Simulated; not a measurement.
Consider the redistribution: `[SiH3][CH2][Zn][GaH2]` + `C=C(F)[SiH3]` → `[F][Zn][GaH2]` + `C=C([SiH3])C[SiH3]`.

Program: an electronic-structure code. Geometries: PBE0-D4/def2-TZVP. ΔE: electronic, gas phase. CBS: MP2 limit from def2 TZ/QZ plus the TZ coupled-cluster correction, frozen cores. DFT in def2-TZVPP. For Ga outer-core shells are correlated without core-valence functions, which leaves a few kJ/mol of doubt a bond. Scalar relativity is left out up to krypton. Each species was taken in one conformer, which may not be the lowest.

Task: Is it downhill or uphill in electronic energy at CCSD(T)/CBS, and by how much? (Estimate.)

Result: The calculation gave: Downhill: ΔE = -144.6 kJ/mol.

Task: What do these levels give: B2PLYP, PBE0, CCSD(T)/def2-SVP, HF/def2-QZVPP, SCS-MP2/def2-QZVPP, HF/CBS(def2)? (An estimate is asked.)

Result: Computed: B2PLYP -136.0, PBE0 -127.1, CCSD(T)/def2-SVP -132.1, HF/def2-QZVPP -144.7, SCS-MP2/def2-QZVPP -150.0, HF/CBS(def2) -145.6 kJ/mol.

Largest T1 diagnostic among the species: 0.016.

From PBE to PBE0 (25 % exact exchange), in def2-TZVPP and without D4, ΔE moves by −3.3 kJ/mol. At CCSD(T), def2-SVP lies +12.5 kJ/mol from the extrapolated value and def2-TZVPP +9.5 kJ/mol.

Wall times of runs on species here: CCSD(T)/def2-TZVPP single point (2 runs), 56 s to 10 min each. They ran on 2 to 4 threads of Arm Neoverse V2 or Intel Xeon Platinum 8488C. Shared hosts; development build.
